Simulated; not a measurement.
The numbers below are computed, except where a source is named.
Problem. Neutral darmstadtium: order these configurations by energy. Level of theory: scalar-relativistic Kohn-Sham, r2SCAN, spin-polarised, spherical densities, finite nucleus; meta-GGA in the generalised Kohn-Sham scheme; Fermi nuclear charge, rms radius of each element as measured or else 0.836 A^(1/3) + 0.57 fm (a radial shooting solver on a logarithmic mesh with Libxc functionals). Open shells are filled with parallel spins first. [Rn] 5f14 6d10; [Rn] 5f14 6d7 7s2 7p1; [Rn] 5f14 6d8 7s1 7p1; [Rn] 5f14 6d8 7s2; [Rn] 5f14 6d9 7p1; [Rn] 5f14 6d9 7s1.

Solution. From the lowest, in eV above it: [Rn] 5f14 6d8 7s2 0.000; [Rn] 5f14 6d9 7s1 2.039; [Rn] 5f14 6d10 5.165; [Rn] 5f14 6d7 7s2 7p1 5.776; [Rn] 5f14 6d8 7s1 7p1 6.861; [Rn] 5f14 6d9 7p1 10.138.

Cost: 6 timed runs behind this needed 0.45 to 4.7 s of wall time each (median 0.46 s), on one thread (processor not recorded).
